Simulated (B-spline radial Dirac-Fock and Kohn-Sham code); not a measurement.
## Fm 3d5/2: cross section and angular parameters

System: neutral fermium, [Rn] 5f12 7s2; threshold 4491.5 eV (orbital energy of the model). Level of theory: Dirac-Hartree-Slater photoionisation with a Latter tail; cross sections with all multipoles, angular parameters from the dipole term and its interference with E2; a radial B-spline solver.

Input file task.json (cfg lists n, l and occupation; rrms is the nuclear radius in fm):

```json
{"items": [{
  "Z": 100,
  "q": 0,
  "cfg": [[1, 0, 2], [2, 0, 2], [2, 1, 6], [3, 0, 2], [3, 1, 6], [3, 2, 10], [4, 0, 2], [4, 1, 6], [4, 2, 10], [4, 3, 14], [5, 0, 2], [5, 1, 6], [5, 2, 10], [5, 3, 12], [6, 0, 2], [6, 1, 6], [7, 0, 2]],
  "A": 257,
  "rrms": 5.8852,
  "do": "xps",
  "hv": [55.1, 63.2, 69.6, 113.0, 150, 286.0, 289.0, 367.0, 498.0, 600, 631.0, 717.0, 1010.0, 1150.0, 1170.0, 1253.6, 1970.0, 2500.0, 2984.4, 4000, 4870.0, 5410.0, 5690.0, 6290.0, 7420.0, 8150.0, 9251.7, 12000, 15000]
}]}
```

Launch: `python xray2_run.py task.json out`

| hν (eV) | σ (kb) | β | γ | δ |
| --- | --- | --- | --- | --- |
| 4870 | 174 | 0.604 | -0.298 | -0.069 |
| 5410 | 131 | 0.894 | -0.387 | -0.026 |
| 5690 | 114 | 0.981 | -0.358 | -0.005 |
| 6290 | 85.3 | 1.099 | -0.236 | 0.029 |
| 7420 | 52.5 | 1.203 | 0.052 | 0.070 |
| 8150 | ? | ? | ? | ? |
| 9251.7 | 26.9 | 1.253 | 0.496 | 0.112 |
| 12000 | 11.8 | 1.242 | 1.042 | 0.159 |
| 15000 | 5.67 | 1.195 | 1.497 | 0.205 |

Task: Give the values at 8150 eV.

Result: σ = 39.6 kb, β = 1.233, γ = 0.236, δ = 0.089.

Values without a named source are computed, but for edge energies of neutral atoms, which are taken from tables.
